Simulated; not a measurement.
Species: Bk61+. Configuration: [Kr]. Method: Dirac Kohn-Sham, LDA (Slater exchange, Perdew-Wang correlation), spin-unpolarised, spherical densities, point nucleus; speed of light set to 205.554 atomic units (1.5 times the physical value, a model run); computed with a radial shooting solver on a logarithmic mesh with Libxc functionals.

Normalised radial functions P(r) = r R(r) (large component), r in bohr:

| r | 4p3/2 |
|---|---|
| 0.001905 | 0.0221 |
| 0.002422 | 0.0344 |
| 0.003079 | 0.0531 |
| 0.003914 | 0.0812 |
| 0.004936 | 0.1211 |
| 0.006275 | 0.1805 |
| 0.007978 | 0.2640 |
| 0.01006 | 0.3723 |
| 0.01279 | 0.5147 |
| 0.01626 | 0.6816 |
| 0.02067 | 0.8512 |
| 0.02607 | 0.9747 |
| 0.03314 | 0.9899 |
| 0.04212 | 0.8019 |
| 0.05312 | 0.3645 |
| 0.06753 | -0.3225 |
| 0.08585 | -1.0414 |
| 0.1091 | -1.4013 |
| 0.1376 | -1.0381 |
| 0.175 | 0.1113 |
| 0.2224 | 1.4858 |
| 0.2805 | 2.1940 |
| 0.3566 | 1.8821 |
| 0.4533 | 0.9978 |
| 0.5763 | 0.3134 |
| 0.7268 | 0.0567 |
| 0.9239 | 0.0046 |

4p3/2: eigenvalue -4115.7 eV, 2 radial nodes at r = 0.0608, 0.172 bohr, <r> = 0.294 bohr, 90 % of the charge inside 0.419 bohr.

The run behind this took 0.09 s of wall time on one thread (processor not recorded).
